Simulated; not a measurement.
Values are calculated unless marked as measured or tabulated.
The thorium ion Th62+, configuration [Ar] 3d9.75 4s0.25 (fractional occupations, a model configuration). Code: a radial shooting solver on a logarithmic mesh with Libxc functionals. Model: Dirac Kohn-Sham, BLYP, spin-unpolarised, spherical densities, finite nucleus; open shells fill j = l - 1/2 first; Fermi nuclear charge, rms radius 5.7848 fm. Some entries of the table are withheld. Estimate them.

orbital,occ.,eigenvalue (eV),<1/r> (bohr^-1),r(max) (bohr)
1s1/2,2,-113611.9,117.8,0.008452
2s1/2,2,-24157.67,29.74,0.05014
2p1/2,2,-23460.96,(1),0.03594
2p3/2,4,-20005.28,(2),0.04459
3s1/2,2,-8702.719,11.11,0.1399
3p1/2,2,(3),11.02,0.1294
3p3/2,4,(4),9.059,0.1459
3d3/2,4,-7083.619,8.934,0.1119
3d5/2,5.75,-6908.770,8.530,0.1163
4s1/2,0.25,-4373.505,5.473,0.2914

Answer. 
(1) 2p1/2 <1/r> (bohr^-1): 29.71
(2) 2p3/2 <1/r> (bohr^-1): 22.29
(3) 3p1/2 eigenvalue (eV): -8394.514
(4) 3p3/2 eigenvalue (eV): -7561.493

Cost: the run behind this took 0.09 s on one thread (processor not recorded).
